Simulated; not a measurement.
Reaction (formal exchange of groups at the Si–C bond): `CC(N)([SiH3])S` + `[SiH3][GeH2][SH]` → `[SiH3][GeH2][SiH3]` + `CC(N)(S)S`

Program: an electronic-structure code. Geometries: PBE0-D4/def2-TZVP. ΔE: electronic, gas phase. CCSD(T)/CBS adds triple-zeta CCSD(T) − MP2 to the extrapolated MP2 energy (def2 sets, frozen cores). Functionals use def2-TZVPP. For Ge outer-core shells are correlated without core-valence functions, which leaves a few kJ/mol of doubt a bond. Scalar relativity is left out up to krypton. One conformer a species, not always the lowest.

`CC(N)([SiH3])S`:

Z-matrix (Å, degrees):
```
C
C 1 1.522
H 1 1.092 2 109.6
H 1 1.091 2 111.7 3 121.0
H 1 1.096 2 110.4 3 -118.9
N 2 1.436 1 109.4 3 57.5
Si 2 1.897 1 110.9 3 -63.6
S 2 1.864 1 105.0 3 -178.5
H 6 1.012 2 112.1 1 178.5
H 6 1.015 2 111.1 1 58.0
H 7 1.490 2 108.0 1 -178.3
H 7 1.488 2 110.5 1 62.7
H 7 1.483 2 110.0 1 -58.4
H 8 1.343 2 96.6 1 176.5
```

`[SiH3][GeH2][SH]`:

Cartesian coordinates in Å:
```
Si 0.088 1.425 -0.710
Ge 0.171 -0.506 0.677
S -0.850 -2.129 -0.465
H 0.782 1.149 -1.993
H 0.765 2.553 -0.017
H -1.326 1.789 -0.977
H -0.562 -0.286 2.014
H 1.619 -0.932 0.985
H -0.686 -3.064 0.485
```

`[SiH3][GeH2][SiH3]`:

Cartesian coordinates in Å:
```
Si -1.800 -0.224 -0.830
Ge 0.483 -0.743 -0.411
Si 1.434 0.787 1.142
H -1.909 1.156 -1.374
H -2.572 -0.296 0.439
H -2.393 -1.173 -1.808
H 0.592 -2.177 0.143
H 1.274 -0.695 -1.732
H 2.860 0.461 1.408
H 0.682 0.733 2.424
H 1.350 2.170 0.600
```

`CC(N)(S)S`:

Cartesian coordinates in Å:
```
C 0.116 -0.270 1.233
C -0.025 0.120 -0.234
N -0.221 -0.988 -1.141
S -1.478 1.218 -0.327
S 1.502 0.915 -0.857
H -0.788 -0.787 1.566
H 0.272 0.600 1.873
H 0.969 -0.942 1.347
H -1.134 -1.398 -0.994
H 0.491 -1.697 -0.995
H -1.366 1.467 -1.641
H 1.661 1.763 0.170
```

```tsv
level	ΔE (kcal/mol)
r2SCAN	14.6
CCSD/def2-TZVPP	14.8
```

(1) What does CCSD(T)/CBS give? (Estimate.)

Largest T1 diagnostic among the species: 0.012.

## Answers

(1) The calculation gave: +14.1 kcal/mol. The listed levels differ from it by 0.5, 0.7 kcal/mol.

In def2-TZVPP, CCSD(T) changes the Hartree–Fock value by −2.6 kcal/mol (the triples alone add −0.3 kcal/mol) and MP2 changes it by −1.8 kcal/mol.

CCSD(T)/CBS has its own doubt, a few kJ/mol and more with outer-core shells, so smaller differences from it don't rank the levels.

Wall-clock times of runs on species here (9 to 14 atoms): PBE0-D4/def2-TZVPP single point (4 runs), 3.3 to 4.4 s each; PBE0-D4/def2-TZVP relaxation (4 runs), 19 to 35 s each; PBE0-D4/def2-TZVP vibrational analysis (2 runs), 2.2 to 2.8 min each; CCSD(T)/def2-TZVPP single point (4 runs), 87 s to 13 min each. They ran on 2 to 4 threads of various Arm Neoverse and Intel Xeon processors (where recorded). Some hosts were shared with other jobs. The program was a development build.
